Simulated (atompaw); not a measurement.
# Plane-wave convergence, PAW (atompaw) potential for ruthenium

ruthenium (Ru), PAW, made with atompaw 4.2.0.5 (LDA (PW92), scalar-relativistic). Core [Kr], reference 4d7 5s1 5p0. Waves: 5s (bound): rc 3.00 bohr; 5s channel at 0.15 Ry: rc 3.00 bohr; 5p (bound, empty): rc 3.00 bohr; 5p channel at 0.5 Ry: rc 3.00 bohr; 4d (bound): rc 3.00 bohr; 4d channel at 0.3 Ry: rc 3.00 bohr. Local part: bessel scheme, radius 2.55 bohr. Core correction: smooth core density matched at 1.75 bohr. Augmentation charge: sinc compensation charge, radius 2.20 bohr; PAW radius 3.00 bohr; waves and projectors: custom polynom2 7 10 vanderbiltortho.

The pseudo-atom Hamiltonian at the reference potential is diagonalised in spherical Bessel functions j_l(qr) that vanish at 20 bohr, with q² up to the cutoff. All-electron valence levels (Ry): 5s -0.3315, 5p -0.0759, 4d -0.3969.

Q: How do the lowest levels (Ry) of each channel move with the cutoff, and are there ghosts?

A:

```tsv
cutoff (Ry)	s #1	p #1	d #1	f #1	f #2	Σ f·Δε (mRy)
8	-0.3311	-0.0757	-0.3828	0.1103	0.2346	99.7
12	-0.3315	-0.0757	-0.3940	0.1103	0.2346	20.9
21	-0.3315	-0.0758	-0.3961	0.1103	0.2346	5.7
30	-0.3315	-0.0758	-0.3965	0.1103	0.2346	3.3
45	-0.3315	-0.0758	-0.3968	0.1103	0.2346	0.8
55	-0.3315	-0.0758	-0.3969	0.1103	0.2346	0.4
400	-0.3315	-0.0758	-0.3969	0.1103	0.2346	0.0
```

Result: no extra level below or beside the all-electron valence levels (s, p, d, f tested); 10 mRy is reached at 21 Ry and 1 mRy at 45 Ry.

The atompaw run behind this needed 5.7 s of wall time on one thread (processor not recorded).
